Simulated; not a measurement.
Problem. Coherent X-ray form factor from a spherical all-electron density. All-electron calculation, scalar-relativistic Kohn-Sham, PBE, spin-unpolarised, spherical densities, point nucleus. Program: a radial shooting solver on a logarithmic mesh with Libxc functionals.

sin(theta)/lambda (1/angstrom),f0 (electrons)
0.05,91.694
0.1,88.345
0.15,83.978
0.2,79.296
0.25,74.676
0.3,70.328
0.4,62.751
0.5,56.536
0.6,51.296
0.8,42.831
1,36.382
1.25,30.166
1.5,25.190
2,18.207

The species is in the configuration that NIST lists as its ground one. Which atom or ion scatters so?

Solution. The plutonium ion Pu+, [Rn] 5f6 7s1. Extrapolating in s^2 from the first two rows gives f0(0) = 92.8, near the electron count 93; among species with that count, the fall with angle is slower the higher Z, and the table is that of Z = 94; from so few rows the species is fixed only to a neighbour or two.

The calculation behind this took 0.27 s of wall time on one thread (processor not recorded).
